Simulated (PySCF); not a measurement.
# Telling isomers of C5H3F3NP apart by NMR

Relativity neglected, no solvent, one computed conformer, one averaged value for each set of equivalent atoms. GFN2-xTB structure; shielding tensors at PBE0/pcSseg-1 (GIAO); PySCF 2.14.

Chemical shifts δ = σref − σ; TMS for 1H, 13C, all at this level. Splittings of carbon signals by F and P are missing where no couplings were computed. Where no couplings were computed, multiplicities follow the n + 1 count of equivalent neighbours, and m marks all less simple cases (inequivalent or close neighbours, rings, F or P nearby). Shifts are as computed. Against solution values, carbons near 30 ppm lie about +3 ppm off and those near 130 ppm about +5 ppm. Of 1211 compounds with measured shifts, 218 miss one by over three times the rms of a fit or turn the order of signals round; such compounds aren't used in these exercises.

(1) Tabulate the signals of `FC(F)(F)c1cpccn1`, `FC(F)(F)c1ccpcn1`, `FC(F)(F)c1ncccp1` and their relative energies.

(2) What is the quickest way to tell FC(F)(F)c1ccpcn1 from FC(F)(F)c1ncccp1?

(3) What is the quickest way to tell FC(F)(F)c1cpccn1 from FC(F)(F)c1ncccp1?

(4) What is the quickest way to tell FC(F)(F)c1cpccn1 from FC(F)(F)c1ccpcn1?

## Answers

(1) 
```tsv
SMILES	carbon types	δC	δH	E rel. (kcal/mol)
FC(F)(F)c1cpccn1	2×C 3×CH	159.7, 157.2, 156.3, 156.2, 131.8	9.55 (m, 1H), 9.47 (m, 1H), 9.14 (m, 1H)	0.0
FC(F)(F)c1ccpcn1	2×C 3×CH	191.3, 177.3, 152.1, 132.6, 128.2	10.84 (m, 1H), 10.00 (m, 1H), 8.21 (m, 1H)	2.0
FC(F)(F)c1ncccp1	2×C 3×CH	193.2, 176.9, 150.4, 132.6, 130.0	9.91 (m, 1H), 9.21 (m, 1H), 7.83 (m, 1H)	2.6
```

Energies are electronic energies at PBE0/pcSseg-1 on these geometries, without zero-point or thermal terms, each for the one conformer computed, which needn't be the lowest.

(2) Both give the same number of carbon signals, with the same numbers of each carbon type, so the positions decide. The first has a substituted aromatic carbon next to a ring nitrogen (C) at 152.1 ppm, the second a substituted aromatic carbon next to a ring nitrogen (C) at 193.2 ppm. Their most deshielded carbons lie at 191.3 and 193.2 ppm. In the proton spectra the most deshielded non-exchanging signals are 10.84 (m, 1H) and 9.91 (m, 1H).

(3) Both give the same number of carbon signals, with the same numbers of each carbon type, so the positions decide. The first has a substituted aromatic carbon next to a ring nitrogen (C) at 156.2 ppm, the second a substituted aromatic carbon next to a ring nitrogen (C) at 193.2 ppm. Their most deshielded carbons lie at 159.7 and 193.2 ppm.

(4) Both give the same number of carbon signals, with the same numbers of each carbon type, so the positions decide. The first has an aromatic CH next to a ring nitrogen at 156.3 ppm, the second an aromatic CH next to a ring nitrogen at 191.3 ppm. Their most deshielded carbons lie at 159.7 and 191.3 ppm. In the proton spectra the most deshielded non-exchanging signals are 9.55 (m, 1H) and 10.84 (m, 1H).

Timing: 3 timed runs behind this (PBE0/pcSseg-1 NMR shielding; inputs of 13 atoms) took 34 to 51 s of wall time each, on one thread of Arm Neoverse N1 (where recorded). Some hosts were shared, so the times are rough.
